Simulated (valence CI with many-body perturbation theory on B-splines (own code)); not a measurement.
The numbers below are computed, except where a source is named.
Level structure of Bh⁷⁵⁺

Method: valence CI with perturbative core correlation (CI+MBPT): four valence electrons over a frozen Dirac-Fock core [Ar] 3d10, a basis of 9 s, 9 p, 8 d, 6 f, 3 g, 1 h functions for each j, with the one-electron correlation potential Σ1 (screened to all orders), the two-electron term Σ2, the three-electron term Σ3, Breit, model QED; selected single and double excitations, second order for the rest, scaled by the run's own slope (own B-spline code, finite nucleus).

No measured spectrum was set against this ion. As an estimate, large intervals hold to a few tenths of a per cent, small ones and those within an open d or f shell to about a per cent.

Levels 1 to 33 of 33, with energies above the lowest level, (4s^2 4p1/2^2) J=0. "Leading %" is the weight of the configuration and term that name the level; weights of strongly mixed levels are sums over their largest components and can fall short, so below about 35 % the name and the second component can differ from the true leading terms, or belong to a minority configuration. In the jj column 3d3/2^4 stands for four electrons in 3d with j = 3/2.

```
No.  Configuration  Term  J  E (eV)  Leading %      g  Second component                Leading jj
  1         4s²4p²    ³P  0     0.0         67           32 % 4s²4p² ¹S      4s^2 4p1/2^2 (100 %)
  2         4s²4p²    ³P  1   721.4        100  1.489                    4s^2 4p1/2 4p3/2 (100 %)
  3         4s²4p²    ¹D  2   728.1         66  1.155    34 % 4s²4p² ³P  4s^2 4p1/2 4p3/2 (100 %)
  4          4s4p³   ³P°  2   916.9         49  1.500    24 % 4s4p³ ⁵S°   4s 4p1/2^2 4p3/2 (99 %)
  5          4s4p³   ¹P°  1   940.1         30  1.117    28 % 4s4p³ ³D°   4s 4p1/2^2 4p3/2 (94 %)
  6        4s²4p4d   ³F°  2   996.4         75  0.751  20 % 4s²4p4d ¹D°  4s^2 4p1/2 4d3/2 (100 %)
  7        4s²4p4d   ³D°  1  1029.7         48  0.841  30 % 4s²4p4d ¹P°   4s^2 4p1/2 4d3/2 (94 %)
  8        4s²4p4d   ³P°  2  1149.5         48  1.280  35 % 4s²4p4d ³D°   4s^2 4p1/2 4d5/2 (99 %)
  9        4s²4p4d   ³F°  3  1151.8         47  1.100  30 % 4s²4p4d ¹F°  4s^2 4p1/2 4d5/2 (100 %)
 10        4s4p²4d    ³D  1  1194.1         48  0.470   34 % 4s4p²4d ⁵F  4s 4p1/2^2 4d3/2 (100 %)
 11        4s4p²4d    ³D  2  1201.2         30  1.104   15 % 4s4p²4d ⁵F   4s 4p1/2^2 4d3/2 (99 %)
 12        4s4p²4d    ³D  3  1342.7         38  1.328   16 % 4s4p²4d ⁵D   4s 4p1/2^2 4d5/2 (98 %)
 13        4s4p²4d    ³D  2  1356.4         26  1.039   24 % 4s4p²4d ³F   4s 4p1/2^2 4d5/2 (99 %)
 14        4s²4p4f    ³G  3  1439.6         73  0.812   19 % 4s²4p4f ¹F  4s^2 4p1/2 4f5/2 (100 %)
 15        4s²4p4f    ³F  2  1447.5         31  1.018   22 % 4s²4p4f ¹D   4s^2 4p1/2 4f5/2 (68 %)
 16         4s²4p²    ³P  2  1459.1         44  1.176    24 % 4s²4p² ¹D       4s^2 4p3/2^2 (68 %)
 17         4s²4p²    ¹S  0  1470.6         67           32 % 4s²4p² ³P       4s^2 4p3/2^2 (99 %)
 18        4s²4p4f    ³D  3  1490.1         53  1.193   30 % 4s²4p4f ³F   4s^2 4p1/2 4f7/2 (99 %)
 19        4s²4p4f    ³G  4  1490.8         42  1.073   32 % 4s²4p4f ¹G  4s^2 4p1/2 4f7/2 (100 %)
 20          4s4p³   ³D°  2  1628.6         49  1.512    45 % 4s4p³ ⁵S°   4s 4p1/2 4p3/2^2 (95 %)
 21          4s4p³   ³D°  3  1637.7         31  1.135  14 % 4s4p²4f ³F°   4s 4p1/2^2 4f5/2 (68 %)
 22        4s4p²4f   ³F°  2  1638.0         41  0.693  29 % 4s4p²4f ⁵G°   4s 4p1/2^2 4f5/2 (94 %)
 23          4s4p³   ³D°  3  1648.5         67  1.231   7 % 4s4p²4f ³F°   4s 4p1/2 4p3/2^2 (67 %)
 24          4s4p³   ³P°  0  1653.6         95          5 % 4s²4p4d ³P°   4s 4p1/2 4p3/2^2 (95 %)
 25          4s4p³   ³P°  1  1667.9         38  1.302    23 % 4s4p³ ³S°   4s 4p1/2 4p3/2^2 (95 %)
 26          4s4p³   ¹D°  2  1669.5         69  1.074    14 % 4s4p³ ³D°   4s 4p1/2 4p3/2^2 (90 %)
 27          4s4p³   ³S°  1  1671.9         31  1.328    29 % 4s4p³ ³P°   4s 4p1/2 4p3/2^2 (99 %)
 28        4s4p²4f   ³F°  4  1685.1         40  1.245  17 % 4s4p²4f ⁵D°  4s 4p1/2^2 4f7/2 (100 %)
 29        4s4p²4f   ³F°  3  1691.8         26  1.013  23 % 4s4p²4f ³G°   4s 4p1/2^2 4f7/2 (99 %)
 30        4s²4p4d   ³D°  2  1746.0         49  1.050  20 % 4s²4p4d ¹D°   4s^2 4p3/2 4d3/2 (91 %)
 31        4s²4p4d   ³F°  3  1747.9         50  1.067  38 % 4s²4p4d ¹F°   4s^2 4p3/2 4d3/2 (98 %)
 32        4s²4p4d   ³P°  0  1749.2         95            5 % 4s4p³ ³P°   4s^2 4p3/2 4d3/2 (95 %)
 33        4s²4p4d   ³P°  1  1749.3         53  1.083  37 % 4s²4p4d ³D°   4s^2 4p3/2 4d3/2 (95 %)
```

The ionisation energy to 4s²4p ²P°1/2 of the next ion comes out as 6651.1 eV (NIST: 6650 ± 100 eV (theoretical)). All 33 levels together are meant to be complete up to 1817.8 eV.

The calculation behind this took 40 s of wall time on one thread of Arm Neoverse V2. The host was shared, so the time is rough.
